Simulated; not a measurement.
## Four-centre ligand exchange

Start structure (C6H17NZn, closed shell), relaxed at PBE0-D4/def2-TZVP:

```
atom    x (Å)    y (Å)    z (Å)
 Zn1  -0.4143   0.6401   0.3322
  C2  -0.0872   2.2394  -0.7974
  C3  -0.2629   2.0126  -2.2988
  C4  -1.1835  -0.5492   1.7188
  C5  -2.1633   0.0958   2.6968
  H6   1.4976  -0.2561  -1.4201
  N7   1.1557  -0.7885  -0.6288
  C8   2.2466  -1.0200   0.3043
  C9   0.5516  -2.0244  -1.1002
 H10   0.9331   2.5942  -0.5985
 H11  -0.7415   3.0566  -0.4758
 H12   0.3877   1.2172  -2.6827
 H13  -1.2870   1.7184  -2.5486
 H14  -0.0364   2.9055  -2.8941
 H15  -1.6778  -1.3856   1.2065
 H16  -0.3573  -1.0081   2.2783
 H17  -2.5588  -0.6151   3.4328
 H18  -3.0242   0.5295   2.1794
 H19  -1.6969   0.9095   3.2601
 H20   2.6976  -0.0676   0.5889
 H21   1.8527  -1.4917   1.2067
 H22   3.0295  -1.6696  -0.1098
 H23  -0.2205  -1.7999  -1.8381
 H24   1.2822  -2.7088  -1.5524
 H25   0.0773  -2.5339  -0.2594
```

The step: C₄H₁₀Zn ([CH3][CH2][Zn][CH2][CH3]) + C₂H₇N (CNC) → C₄H₁₁NZn ([CH3][CH2][Zn][N]([CH3])[CH3]) + C₂H₆ (CC); bonds formed: C2–H6; dative contacts that become bonds: Zn1–N7; bonds broken: Zn1–C2, H6–N7. Program: an electronic-structure code. Basis: def2-TZVPP and def2-QZVPP. Cores are frozen in the correlated methods. The 3s and 3p shells of Cu and Zn are frozen; filled d shells are correlated. Extrapolation: Hartree–Fock as exp(−7.88 √X), correlation as X^−2.97. Energies below are by CCSD(T) at an estimated basis limit (MP2 extrapolated from triple and quadruple zeta, plus CCSD(T) − MP2 in triple zeta).

Q: What are the electronic barrier and the energy of the step, from the start structure to the end structure? (To be estimated.)

A: Computed: Barrier 152.7 kJ/mol; step energy -4.7 kJ/mol (downhill); reverse barrier, their difference, 157.4 kJ/mol. Barrier and step energy count from the start structure, the reverse barrier from the end structure.

The saddle point: One imaginary mode of 1481i cm⁻¹.
```json
{"pair": "Zn1–N7", "start (Å)": "2.33", "saddle (Å)": "2.02", "end (Å)": "1.82"}
{"pair": "C2–H6", "start (Å)": "3.02", "saddle (Å)": "1.45", "end (Å)": "1.09"}
{"pair": "Zn1–C2", "start (Å)": "1.99", "saddle (Å)": "2.30", "end (Å)": "3.61"}
{"pair": "H6–N7", "start (Å)": "1.01", "saddle (Å)": "1.31", "end (Å)": "2.84"}
```

Zero-point energy (harmonic, PBE0-D4): ZPE is 584.5 kJ/mol at the start and 568.8 kJ/mol at the saddle, so the barrier goes from 152.7 to 137.0 kJ/mol.

No T1 diagnostic of these runs exceeds 0.013.

The step is the kind of exchange with an N–H group that builds nitride films in atomic layer and chemical vapour deposition.

Labels in which every atom is bracketed show which atoms are joined, not bond orders.

For scale, one of the runs: CCSD(T)/def2-TZVPP, 519 basis functions, launched by `dft run in.yaml --threads 11 --pin off --events-out ev --progress --plain --max-ram 174080MiB --backend cuda --devices 0, --max-vram 75GiB`. The run took 34 s on 11 CPU threads of an AMD EPYC 7R13 and one NVIDIA H100 (shared host), with 1.5 GiB of host memory at its peak.
